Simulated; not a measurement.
`[SiH3][CH2][Ga]1[CH2][NH]1`, charge 0, multiplicity 1.

(1) Give a relaxed structure at PBE0-D4/def2-TZVP. (An estimate is asked.)

Results:

(1) The program gave:
Cartesian coordinates in Å:
```
Si 1.172 -1.921 0.668
C 0.729 -0.215 1.302
Ga -0.194 0.860 -0.020
C -0.957 2.002 -1.404
N -1.793 0.910 -0.857
H 1.948 -2.682 1.684
H 1.999 -1.810 -0.564
H -0.062 -2.679 0.339
H 0.060 -0.313 2.162
H 1.629 0.311 1.628
H -1.278 3.024 -1.190
H -0.611 1.902 -2.437
H -2.642 0.612 -1.309
```
This is one stationary point; other conformers may exist.

Wall time of a run on this molecule (13 atoms): PBE0-D4/def2-TZVP relaxation, 70 s. It ran on one NVIDIA H100 GPU, with 2 threads of AMD EPYC 7R13. The host and GPU were shared with other jobs. The program was a development build.
